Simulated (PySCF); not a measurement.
Members of one family of related compounds. Method used: TDDFT CAM-B3LYP/def2-SVPD, vertical, gas phase, core orbitals frozen in the response (PySCF 2.14.0, density-fitted response routines). Geometries: PBE0-D3(BJ)/def2-SVP; one conformer of each isolated species. Triplets are in the Tamm–Dancoff approximation.

Question: Rank by computed lowest singlet excitation energy, highest first.
A. BMe2(S2COMe), `COC1SB(C)(C)<-S=1`
B. BMe2(nacnacH), `CB1(C)NC=CC=N->1`
C. BMe2(malonaldehydate), `CB1(C)OC=CC=O->1`
D. BMe2(OAc), `CC1OB(C)(C)<-O=1`

Answer: D (7.04 eV), A (4.74 eV), C (3.97 eV), B (3.64 eV).

| SMILES | S1 (eV) | gap (eV) | T1 (eV) | first f ≥ 0.01 (nm) | f (S1) | S1 mainly |
| --- | --- | --- | --- | --- | --- | --- |
| CC1OB(C)(C)<-O=1 | 7.04 | 10.41 | 5.93 | 171 | 0.000 | H-3→L (89%) |
| COC1SB(C)(C)<-S=1 | 4.74 | 7.84 | 3.44 | 259 | 0.001 | H-1→L (97%) |
| CB1(C)OC=CC=O->1 | 3.97 | 7.14 | 2.73 | 313 | 0.048 | H→L (99%) |
| CB1(C)NC=CC=N->1 | 3.64 | 6.73 | 2.40 | 341 | 0.065 | H→L (99%) |

H and L stand for HOMO and LUMO.

- `CC1OB(C)(C)<-O=1`: Löwdin shares by element: HOMO carbon 48% or more, boron 26%, hydrogen 5% or more (atoms not listed hold the other 22%); LUMO carbon 48% or more, oxygen 39%.
- `COC1SB(C)(C)<-S=1`: Löwdin shares by element: HOMO sulfur 78%, carbon 13% or more; LUMO sulfur 45%, carbon 36% or more, oxygen 14%.
- `CB1(C)OC=CC=O->1`: Löwdin shares by element: HOMO carbon 33% or more, oxygen 28% (atoms not listed hold the other 39%); LUMO carbon 51% or more, oxygen 30% (atoms not listed hold the other 19%).
- `CB1(C)NC=CC=N->1`: Löwdin shares by element: HOMO carbon 32% or more, nitrogen 32% (atoms not listed hold the other 37%); LUMO carbon 46% or more, nitrogen 32% (atoms not listed hold the other 22%).

Cost: 4 timed runs behind this (TDDFT CAM-B3LYP/def2-SVPD; inputs of 16 to 19 atoms) needed 62 s to 3 min of wall time each, on one thread of various Arm Neoverse and Intel Xeon processors. The hosts were shared, so the times are rough.
